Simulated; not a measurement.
One change: `O=C([SiH3])BO` becomes `O=C([SiH3])O[SiH3]`.

PBE0-D4/def2-TZVP geometries, multiplicity 1. Each molecule was computed in one conformer, which needn't be the lowest.

```json
{"property": "HOMO–LUMO gap (PBE/def2-TZVPP) / eV", "`O=C([SiH3])BO`": "1.83"}
{"property": "size of the dipole moment (B3LYP/def2-TZVPP) / D", "`O=C([SiH3])BO`": "1.23"}
{"property": "LUMO energy (ωB97M-V/def2-TZVPP) / eV", "`O=C([SiH3])BO`": "-0.42"}
{"property": "LUMO energy (PBE0/def2-TZVPP) / eV", "`O=C([SiH3])BO`": "-2.67"}
{"property": "HOMO energy (ωB97M-V/def2-TZVPP) / eV", "`O=C([SiH3])BO`": "-9.24"}
{"property": "LUMO energy (B3LYP/def2-TZVPP) / eV", "`O=C([SiH3])BO`": "-2.90"}
```

(1) What does the change do to each property? (Best estimate.)

Answers

(1) The program gave:
```tsv
property	`O=C([SiH3])O[SiH3]`	shift
HOMO–LUMO gap (PBE/def2-TZVPP) / eV	4.51	2.68
size of the dipole moment (B3LYP/def2-TZVPP) / D	1.44	0.21
LUMO energy (ωB97M-V/def2-TZVPP) / eV	1.16	1.58
LUMO energy (PBE0/def2-TZVPP) / eV	-1.02	1.65
HOMO energy (ωB97M-V/def2-TZVPP) / eV	-10.41	-1.17
LUMO energy (B3LYP/def2-TZVPP) / eV	-1.26	1.64
```

With PBE0 the HOMO falls by 1.11 eV and the LUMO rises by 1.65 eV, so the gap widens by about 2.76 eV. PBE moves the HOMO by -1.04 eV and ωB97M-V by -1.17 eV. Dipoles are sizes alone; their direction can turn.

B3LYP here is the variant with VWN-RPA as its local correlation; programs differ in this.

Positive LUMOs are unbound, so they and the gaps depend on the basis.

Wall-clock times of runs on species here (10 to 11 atoms): PBE0-D4/def2-TZVPP single point (2 runs), 1.9 to 3.4 s each; wB97M-V/def2-TZVPP single point (2 runs), 7.5 to 13 s each; PBE0-D4/def2-TZVP relaxation (2 runs), 24 to 30 s each. They ran on 4 threads of Arm Neoverse V1 or Arm Neoverse V2. The hosts were shared with other jobs. The program was a development build.
